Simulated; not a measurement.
Values are calculated unless marked as measured or tabulated.
Species: U. Configuration: [Rn] 5f3 6d1 7s2.

Level of theory: scalar-relativistic Kohn-Sham, LDA (Slater exchange, Perdew-Wang correlation), spin-polarised, spherical densities, finite nucleus; open shells are filled with parallel spins first (spin-orbit coupling, left out, can overturn this in heavy ions); Fermi nuclear charge, rms radius 5.8571 fm (a radial shooting solver on a logarithmic mesh with Libxc functionals).

Energy parts (eV):
total: -760491.85
kinetic: 892809.37
electron-nucleus: -1924125.93
Hartree: 283284.96
exchange-correlation: -12460.25

Orbitals (lengths in bohr, moments of r in powers of bohr):
[
 {"orbital": "1s down", "occ.": "1", "eigenvalue (eV)": "-115833.9", "<r>": "0.01367", "<1/r>": "122.4", "<r^2>": "0.0002623"},
 {"orbital": "1s up", "occ.": "1", "eigenvalue (eV)": "-115833.9", "<r>": "0.01367", "<1/r>": "122.4", "<r^2>": "0.0002623"},
 {"orbital": "2s up", "occ.": "1", "eigenvalue (eV)": "-21662.36", "<r>": "0.05736", "<1/r>": "28.87", "<r^2>": "0.003918"},
 {"orbital": "2s down", "occ.": "1", "eigenvalue (eV)": "-21662.34", "<r>": "0.05736", "<1/r>": "28.87", "<r^2>": "0.003918"},
 {"orbital": "2p up", "occ.": "3", "eigenvalue (eV)": "-18019.31", "<r>": "0.05341", "<1/r>": "24.15", "<r^2>": "0.003498"},
 {"orbital": "2p down", "occ.": "3", "eigenvalue (eV)": "-18019.29", "<r>": "0.05341", "<1/r>": "24.15", "<r^2>": "0.003498"},
 {"orbital": "3s up", "occ.": "1", "eigenvalue (eV)": "-5469.478", "<r>": "0.1480", "<1/r>": "10.65", "<r^2>": "0.02509"},
 {"orbital": "3s down", "occ.": "1", "eigenvalue (eV)": "-5469.226", "<r>": "0.1480", "<1/r>": "10.65", "<r^2>": "0.02509"},
 {"orbital": "3p up", "occ.": "3", "eigenvalue (eV)": "-4457.562", "<r>": "0.1522", "<1/r>": "9.315", "<r^2>": "0.02687"},
 {"orbital": "3p down", "occ.": "3", "eigenvalue (eV)": "-4457.303", "<r>": "0.1522", "<1/r>": "9.316", "<r^2>": "0.02687"},
 {"orbital": "3d up", "occ.": "5", "eigenvalue (eV)": "-3574.586", "<r>": "0.1384", "<1/r>": "8.646", "<r^2>": "0.02237"},
 {"orbital": "3d down", "occ.": "5", "eigenvalue (eV)": "-3574.375", "<r>": "0.1384", "<1/r>": "8.646", "<r^2>": "0.02237"},
 {"orbital": "4s up", "occ.": "1", "eigenvalue (eV)": "-1392.694", "<r>": "0.3205", "<1/r>": "4.649", "<r^2>": "0.1159"},
 {"orbital": "4s down", "occ.": "1", "eigenvalue (eV)": "-1392.497", "<r>": "0.3206", "<1/r>": "4.648", "<r^2>": "0.1159"},
 {"orbital": "4p up", "occ.": "3", "eigenvalue (eV)": "-1061.840", "<r>": "0.3452", "<1/r>": "4.091", "<r^2>": "0.1353"},
 {"orbital": "4p down", "occ.": "3", "eigenvalue (eV)": "-1061.658", "<r>": "0.3452", "<1/r>": "4.091", "<r^2>": "0.1352"},
 {"orbital": "4d up", "occ.": "5", "eigenvalue (eV)": "-727.5783", "<r>": "0.3582", "<1/r>": "3.696", "<r^2>": "0.1476"},
 {"orbital": "4d down", "occ.": "5", "eigenvalue (eV)": "-727.3791", "<r>": "0.3582", "<1/r>": "3.696", "<r^2>": "0.1476"},
 {"orbital": "4f up", "occ.": "7", "eigenvalue (eV)": "-373.0410", "<r>": "0.3547", "<1/r>": "3.353", "<r^2>": "0.1473"},
 {"orbital": "4f down", "occ.": "7", "eigenvalue (eV)": "-372.7642", "<r>": "0.3546", "<1/r>": "3.353", "<r^2>": "0.1472"},
 {"orbital": "5s up", "occ.": "1", "eigenvalue (eV)": "-310.0815", "<r>": "0.6673", "<1/r>": "2.098", "<r^2>": "0.4977"},
 {"orbital": "5s down", "occ.": "1", "eigenvalue (eV)": "-309.1744", "<r>": "0.6666", "<1/r>": "2.101", "<r^2>": "0.4966"},
 {"orbital": "5p up", "occ.": "3", "eigenvalue (eV)": "-207.5405", "<r>": "0.7517", "<1/r>": "1.809", "<r^2>": "0.6341"},
 {"orbital": "5p down", "occ.": "3", "eigenvalue (eV)": "-206.3782", "<r>": "0.7505", "<1/r>": "1.812", "<r^2>": "0.6322"},
 {"orbital": "5d up", "occ.": "5", "eigenvalue (eV)": "-99.5063", "<r>": "0.8843", "<1/r>": "1.497", "<r^2>": "0.8881"},
 {"orbital": "5d down", "occ.": "5", "eigenvalue (eV)": "-98.0635", "<r>": "0.8825", "<1/r>": "1.501", "<r^2>": "0.8847"},
 {"orbital": "6s up", "occ.": "1", "eigenvalue (eV)": "-48.6140", "<r>": "1.469", "<1/r>": "0.8974", "<r^2>": "2.411"},
 {"orbital": "6s down", "occ.": "1", "eigenvalue (eV)": "-46.9326", "<r>": "1.472", "<1/r>": "0.8951", "<r^2>": "2.423"},
 {"orbital": "6p up", "occ.": "3", "eigenvalue (eV)": "-23.9318", "<r>": "1.816", "<1/r>": "0.7123", "<r^2>": "3.715"},
 {"orbital": "6p down", "occ.": "3", "eigenvalue (eV)": "-22.4530", "<r>": "1.828", "<1/r>": "0.7073", "<r^2>": "3.769"},
 {"orbital": "7s up", "occ.": "1", "eigenvalue (eV)": "-4.6060", "<r>": "3.978", "<1/r>": "0.3149", "<r^2>": "17.87"},
 {"orbital": "5f up", "occ.": "3", "eigenvalue (eV)": "-4.0836", "<r>": "1.487", "<1/r>": "0.9119", "<r^2>": "2.790"},
 {"orbital": "7s down", "occ.": "1", "eigenvalue (eV)": "-4.0476", "<r>": "4.133", "<1/r>": "0.3025", "<r^2>": "19.34"},
 {"orbital": "6d up", "occ.": "1", "eigenvalue (eV)": "-2.7978", "<r>": "3.183", "<1/r>": "0.4074", "<r^2>": "12.09"},
 {"orbital": "5f down", "occ.": "0", "eigenvalue (eV)": "-2.4949", "<r>": "1.526", "<1/r>": "0.9008", "<r^2>": "3.010"},
 {"orbital": "6d down", "occ.": "0", "eigenvalue (eV)": "-1.9634", "<r>": "3.436", "<1/r>": "0.3818", "<r^2>": "14.33"}
]

The highest occupied level is 6d up at -2.798 eV. The spin density at the nucleus is 0.94 e/bohr^3 (1s 0.03, 2s -1.15, 3s -4.56, 4s 3.61, 5s -22.52, 6s 9.25, 7s 16.28).

Run time: the calculation behind this needed 0.32 s of wall time on one thread (processor not recorded).
